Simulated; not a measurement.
All-electron atom: Pa V in [Rn] 5f1.

All-electron calculation, scalar-relativistic Kohn-Sham, PBEsol, spin-polarised, spherical densities, finite nucleus; open shells are filled with parallel spins first (spin-orbit coupling, left out, can overturn this in heavy ions); Fermi nuclear charge, rms radius 5.6995 fm. Program: a radial shooting solver on a logarithmic mesh with Libxc functionals.

Energy parts (hartree):
part                       energy
total                 -27181.4396
kinetic                31781.7286
electron-nucleus      -68529.6588
Hartree                10021.1398
exchange-correlation    -454.6492

Orbitals (lengths in bohr, moments of r in powers of bohr; r(max) is where P^2 peaks; r(90%) holds 90 % of the orbital's charge):
[
 {"orbital": "1s down", "occ.": "1", "eigenvalue (hartree)": "-4148.633", "<r^2>": "0.0002703", "<r>": "0.01388", "r(max)": "0.008293", "r(90%)": "0.0257"},
 {"orbital": "1s up", "occ.": "1", "eigenvalue (hartree)": "-4148.633", "<r^2>": "0.0002703", "<r>": "0.01388", "r(max)": "0.008293", "r(90%)": "0.0257"},
 {"orbital": "2s up", "occ.": "1", "eigenvalue (hartree)": "-773.7035", "<r^2>": "0.004043", "<r>": "0.05829", "r(max)": "0.04915", "r(90%)": "0.0910"},
 {"orbital": "2s down", "occ.": "1", "eigenvalue (hartree)": "-773.7034", "<r^2>": "0.004043", "<r>": "0.05829", "r(max)": "0.04915", "r(90%)": "0.0910"},
 {"orbital": "2p up", "occ.": "3", "eigenvalue (hartree)": "-645.9505", "<r^2>": "0.003592", "<r>": "0.05413", "r(max)": "0.04185", "r(90%)": "0.0885"},
 {"orbital": "2p down", "occ.": "3", "eigenvalue (hartree)": "-645.9504", "<r^2>": "0.003592", "<r>": "0.05413", "r(max)": "0.04185", "r(90%)": "0.0885"},
 {"orbital": "3s up", "occ.": "1", "eigenvalue (hartree)": "-195.6576", "<r^2>": "0.02589", "<r>": "0.1503", "r(max)": "0.1390", "r(90%)": "0.221"},
 {"orbital": "3s down", "occ.": "1", "eigenvalue (hartree)": "-195.6543", "<r^2>": "0.02589", "<r>": "0.1503", "r(max)": "0.1390", "r(90%)": "0.221"},
 {"orbital": "3p up", "occ.": "3", "eigenvalue (hartree)": "-160.0712", "<r^2>": "0.02764", "<r>": "0.1543", "r(max)": "0.1414", "r(90%)": "0.231"},
 {"orbital": "3p down", "occ.": "3", "eigenvalue (hartree)": "-160.0678", "<r^2>": "0.02763", "<r>": "0.1543", "r(max)": "0.1414", "r(90%)": "0.231"},
 {"orbital": "3d up", "occ.": "5", "eigenvalue (hartree)": "-128.5444", "<r^2>": "0.02299", "<r>": "0.1403", "r(max)": "0.1155", "r(90%)": "0.217"},
 {"orbital": "3d down", "occ.": "5", "eigenvalue (hartree)": "-128.5418", "<r^2>": "0.02299", "<r>": "0.1403", "r(max)": "0.1155", "r(90%)": "0.217"},
 {"orbital": "4s up", "occ.": "1", "eigenvalue (hartree)": "-50.51478", "<r^2>": "0.1199", "<r>": "0.3261", "r(max)": "0.3097", "r(90%)": "0.466"},
 {"orbital": "4s down", "occ.": "1", "eigenvalue (hartree)": "-50.51249", "<r^2>": "0.1199", "<r>": "0.3261", "r(max)": "0.3097", "r(90%)": "0.466"},
 {"orbital": "4p up", "occ.": "3", "eigenvalue (hartree)": "-38.87596", "<r^2>": "0.1396", "<r>": "0.3507", "r(max)": "0.3305", "r(90%)": "0.506"},
 {"orbital": "4p down", "occ.": "3", "eigenvalue (hartree)": "-38.87398", "<r^2>": "0.1396", "<r>": "0.3507", "r(max)": "0.3305", "r(90%)": "0.506"},
 {"orbital": "4d up", "occ.": "5", "eigenvalue (hartree)": "-26.94740", "<r^2>": "0.1527", "<r>": "0.3643", "r(max)": "0.3337", "r(90%)": "0.539"},
 {"orbital": "4d down", "occ.": "5", "eigenvalue (hartree)": "-26.94527", "<r^2>": "0.1527", "<r>": "0.3643", "r(max)": "0.3337", "r(90%)": "0.539"},
 {"orbital": "4f up", "occ.": "7", "eigenvalue (hartree)": "-14.23670", "<r^2>": "0.1538", "<r>": "0.3622", "r(max)": "0.2906", "r(90%)": "0.562"},
 {"orbital": "4f down", "occ.": "7", "eigenvalue (hartree)": "-14.23342", "<r^2>": "0.1538", "<r>": "0.3622", "r(max)": "0.2906", "r(90%)": "0.562"},
 {"orbital": "5s up", "occ.": "1", "eigenvalue (hartree)": "-12.21865", "<r^2>": "0.5195", "<r>": "0.6819", "r(max)": "0.6462", "r(90%)": "0.962"},
 {"orbital": "5s down", "occ.": "1", "eigenvalue (hartree)": "-12.20721", "<r^2>": "0.5190", "<r>": "0.6815", "r(max)": "0.6460", "r(90%)": "0.962"},
 {"orbital": "5p up", "occ.": "3", "eigenvalue (hartree)": "-8.63876", "<r^2>": "0.6601", "<r>": "0.7671", "r(max)": "0.7176", "r(90%)": "1.09"},
 {"orbital": "5p down", "occ.": "3", "eigenvalue (hartree)": "-8.62331", "<r^2>": "0.6592", "<r>": "0.7666", "r(max)": "0.7173", "r(90%)": "1.09"},
 {"orbital": "5d up", "occ.": "5", "eigenvalue (hartree)": "-4.81542", "<r^2>": "0.9254", "<r>": "0.9031", "r(max)": "0.8143", "r(90%)": "1.31"},
 {"orbital": "5d down", "occ.": "5", "eigenvalue (hartree)": "-4.79536", "<r^2>": "0.9239", "<r>": "0.9023", "r(max)": "0.8136", "r(90%)": "1.31"},
 {"orbital": "6s up", "occ.": "1", "eigenvalue (hartree)": "-3.00178", "<r^2>": "2.427", "<r>": "1.477", "r(max)": "1.371", "r(90%)": "2.08"},
 {"orbital": "6s down", "occ.": "1", "eigenvalue (hartree)": "-2.97941", "<r^2>": "2.434", "<r>": "1.479", "r(max)": "1.372", "r(90%)": "2.09"},
 {"orbital": "6p up", "occ.": "3", "eigenvalue (hartree)": "-2.09319", "<r^2>": "3.464", "<r>": "1.762", "r(max)": "1.615", "r(90%)": "2.50"},
 {"orbital": "6p down", "occ.": "3", "eigenvalue (hartree)": "-2.07521", "<r^2>": "3.483", "<r>": "1.767", "r(max)": "1.617", "r(90%)": "2.51"},
 {"orbital": "5f up", "occ.": "1", "eigenvalue (hartree)": "-1.40821", "<r^2>": "2.267", "<r>": "1.382", "r(max)": "1.084", "r(90%)": "2.17"},
 {"orbital": "5f down", "occ.": "0", "eigenvalue (hartree)": "-1.38620", "<r^2>": "2.287", "<r>": "1.387", "r(max)": "1.083", "r(90%)": "2.18"}
]

The highest occupied level is 5f up at -38.319 eV. The spin density at the nucleus is -3.066 e/bohr^3 (1s 0.012, 2s -0.259, 3s -1.823, 4s 1.676, 5s -8.909, 6s 6.237).

The calculation behind this needed 0.3 s (wall time) on one thread (processor not recorded).
